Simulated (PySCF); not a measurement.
3,5-dimethyl-1,2-azaphosphinine (as named in the source): full NMR table

* Formula: C6H8NP
* SMILES: Cc1cnpc(C)c1
* InChI: InChI=1S/C6H8NP/c1-5-3-6(2)8-7-4-5/h3-4H,1-2H3
* Point group of the computed structure: C1
* Carbon signals: 6
* Proton signals: 4

Atom-mapped SMILES (the numbers label the heavy atoms): `[CH3:1][c:2]1[cH:3][n:4][p:5][c:6]([CH3:7])[cH:8]1`. Each H is labelled by its parent atom.

Non-relativistic Hamiltonian, no solvent model, a single conformation, rapidly exchanging positions averaged. Geometry: PBE0-D3(BJ)/def2-TZVP; GIAO B97-2/pcSseg-2 shieldings; PySCF 2.14.

Chemical shifts δ = σref − σ; TMS for ¹H (σ = 31.64 ppm) and ¹³C (σ = 185.38 ppm); H3PO4 for ³¹P (σ = 317.21 ppm); ¹⁵N (σ = 261.75 ppm) vs NH3, all at this level.

```tsv
carbon	δC, type	δH (multiplicity)	HMBC from (2–3 bonds)	span of the C tensor (ppm)
C1	23.9, CH3	2.47 (s)	H(C3), H(C8)	45
C2	137.0, C	–	H(C3), H(C8), H(C1)	225
C3	164.2, CH	9.62 (m)	H(C8), H(C1)	219
C6	184.4, C	–	H(C8), H(C7)	364
C7	22.1, CH3	2.60 (m)	H(C8)	32
C8	146.8, CH	7.88 (m)	H(C3), H(C7), H(C1)	220
```

Other nuclei:
```
atoms  nucleus                                      environment  δ (ppm)  σ (ppm)
   P5      ³¹P  phosphorus bonded to C, N, in a 6-membered ring    276.4     40.8
   N4      ¹⁵N                      pyridine-type ring nitrogen    405.5   -143.8
```

- δC 184.4, 137.0: substituted aromatic carbon.
- δC 164.2: aromatic CH next to a ring nitrogen; the adjacent pyridine-type nitrogen withdraws density from it.
- δC 146.8: aromatic CH.
- δH 9.62: hydrogen on an aromatic CH next to a ring nitrogen; ring current plus the neighbouring ring nitrogen.
- δH 2.60, 2.47: hydrogen on a methyl carbon on an aromatic ring; benzylic-type position, deshielded by the ring.

Splittings by ³¹P in the carbon and heteronuclear signals aren't shown, as no couplings were computed. Shifts are as computed. Against solution values, carbons near 30 ppm lie about +3 ppm off and those near 130 ppm about +7 ppm. Of 1309 compounds with measured shifts, 239 miss one by over three times the rms of a fit or turn the order of signals round; such compounds aren't used in these exercises. Experimental scales use liquid or dissolved standards, which lie at an offset from isolated NH3 (liquid NH3: subtract about 20 ppm) and H3PO4. Unscaled 15N shifts of sp2 nitrogen come out 20 to 40 ppm too high even then. No couplings were computed; multiplicities are counted from neighbouring protons, with m where these are inequivalent, close in shift, in a saturated or five-membered ring or joined by F or P, and br s for small geminal =CH2 splittings.

Run time: the B97-2/pcSseg-2 NMR shielding run behind this (16 atoms in its input) took 2.5 min of wall time on 2 threads of Intel Xeon at 2.5 GHz, with a peak memory of 2.7 GiB. The host was shared, so the time is rough.
